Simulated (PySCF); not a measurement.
## Mayer bond orders and bond lengths

C₈H₁₂P₂.
Atom-mapped SMILES: `[CH3:1][c:2]1[cH:3][cH:4][p:5][c:6]([CH:7]([CH3:8])[CH3:9])[p:10]1` (hydrogens: H11, H12, H13 on C1; H14 on C3; H15 on C4; H16 on C7; H17, H18, H19 on C8; H20, H21, H22 on C9)

Structure used (GFN2-xTB), in Å, numbered top down from 1:
```
atom  x, y, z in Å
C1     3.5291    0.7993    0.7225
C2     2.2215    0.0981    0.4734
C3     2.2122   -1.2859    0.4891
C4     1.1296   -2.1140    0.2789
P5    -0.5147   -1.6926   -0.0644
C6    -0.4877    0.0490   -0.0681
C7    -1.8038    0.7421   -0.3640
C8    -2.2152    0.4774   -1.8118
C9    -2.8950    0.2841    0.6010
P10    0.8444    1.1348    0.1922
H11    3.3958    1.8798    0.7218
H12    3.9458    0.5007    1.6845
H13    4.2543    0.5400   -0.0495
H14    3.1642   -1.7687    0.6894
H15    1.3079   -3.1829    0.3307
H16   -1.6600    1.8239   -0.2385
H17   -1.4500    0.8414   -2.4954
H18   -2.3411   -0.5927   -1.9724
H19   -3.1533    0.9790   -2.0397
H20   -3.0821   -0.7814    0.4766
H21   -2.5919    0.4648    1.6307
H22   -3.8205    0.8233    0.4114
```

Bond orders from the PBE0/pcSseg-1 density (PySCF). The structure is a single GFN2-xTB conformer in the gas phase; no vibrational or solvent corrections.

(1) Where do the orders between heavy atoms depart from those drawn in the SMILES?

(2) Set the Mayer orders of the bonds beside their lengths.

Answers

(1) The largest departure is 0.226, at P5–C6 (drawn aromatic, 1.274) and P10–C2 (drawn aromatic, 1.275), counting aromatic bonds as 1.5. The bonds drawn aromatic range from 1.27 to 1.48.

(2) 
```json
{"bond": "C1–C2", "drawn as": "single", "length (Å)": "1.505", "Mayer order": "1.063"}
{"bond": "C2–C3", "drawn as": "aromatic", "length (Å)": "1.384", "Mayer order": "1.395"}
{"bond": "C3–C4", "drawn as": "aromatic", "length (Å)": "1.379", "Mayer order": "1.477"}
{"bond": "C4–P5", "drawn as": "aromatic", "length (Å)": "1.732", "Mayer order": "1.323"}
{"bond": "P5–C6", "drawn as": "aromatic", "length (Å)": "1.742", "Mayer order": "1.274"}
{"bond": "C6–C7", "drawn as": "single", "length (Å)": "1.517", "Mayer order": "0.985"}
{"bond": "C7–C8", "drawn as": "single", "length (Å)": "1.528", "Mayer order": "1.012"}
{"bond": "C7–C9", "drawn as": "single", "length (Å)": "1.527", "Mayer order": "1.020"}
{"bond": "C6–P10", "drawn as": "aromatic", "length (Å)": "1.738", "Mayer order": "1.310"}
{"bond": "P10–C2", "drawn as": "aromatic", "length (Å)": "1.746", "Mayer order": "1.275"}
{"bond": "C1–H11", "drawn as": "single", "length (Å)": "1.089", "Mayer order": "0.952"}
{"bond": "C1–H12", "drawn as": "single", "length (Å)": "1.090", "Mayer order": "0.951"}
{"bond": "C1–H13", "drawn as": "single", "length (Å)": "1.090", "Mayer order": "0.950"}
{"bond": "C3–H14", "drawn as": "single", "length (Å)": "1.086", "Mayer order": "0.961"}
{"bond": "C4–H15", "drawn as": "single", "length (Å)": "1.085", "Mayer order": "0.930"}
{"bond": "C7–H16", "drawn as": "single", "length (Å)": "1.099", "Mayer order": "0.941"}
{"bond": "C8–H17", "drawn as": "single", "length (Å)": "1.089", "Mayer order": "0.966"}
{"bond": "C8–H18", "drawn as": "single", "length (Å)": "1.089", "Mayer order": "0.957"}
{"bond": "C8–H19", "drawn as": "single", "length (Å)": "1.088", "Mayer order": "0.965"}
{"bond": "C9–H20", "drawn as": "single", "length (Å)": "1.089", "Mayer order": "0.954"}
{"bond": "C9–H21", "drawn as": "single", "length (Å)": "1.088", "Mayer order": "0.967"}
{"bond": "C9–H22", "drawn as": "single", "length (Å)": "1.088", "Mayer order": "0.964"}
```

Bonds between the same two heavy elements. C–C: lowest C6–C7 (0.985, 1.517 Å), highest C3–C4 (1.477, 1.379 Å); in 2 of the 15 pairs the longer bond (by over 0.003 Å) has the higher order (by 0.02 or more). C–P: lowest P5–C6 and P10–C2 (1.274, 1.742 Å), highest C4–P5 (1.323, 1.732 Å). Bonds named together lie within 0.004.

Problem. Sum the orders of all bonds at each heavy atom with more than one neighbour and set the sums beside the valence in the SMILES.

Solution. C1 3.916 (drawn 4), C2 3.733 (drawn 4), C3 3.833 (drawn 4), C4 3.730 (drawn 4), P5 2.597 (drawn 3), C6 3.569 (drawn 4), C7 3.958 (drawn 4), C8 3.900 (drawn 4), C9 3.905 (drawn 4), P10 2.585 (drawn 3). Orders between atoms that aren't bonded are not in these sums.

For a closed shell the Mayer order of atoms A and B is Σ (PS)μν (PS)νμ over the basis functions μ on A and ν on B, with P the density and S the overlap matrix.

Cost: the PBE0/pcSseg-1 NMR shielding run behind this (22 atoms in its input) took 64 s of wall time on one thread of Arm Neoverse V2, with a peak memory of 1.1 GiB. The host was shared with other jobs.
